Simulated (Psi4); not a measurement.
zinc atom (Zn), singlet.

Input for Psi4:
```
memory 2 GB

molecule {
0 1
Zn    0.00000000    0.00000000    0.00000000
}

set {
  basis cc-pvtz
}

energy('b3lyp')
print_variables()
```

Question: Estimate the number of basis functions that B3LYP/cc-pVTZ (Psi4 1.11) returns for this input.

Answer: 68

Question: Estimate the total energy that B3LYP/cc-pVTZ returns for this input.

Answer: -1779.495648 Ha
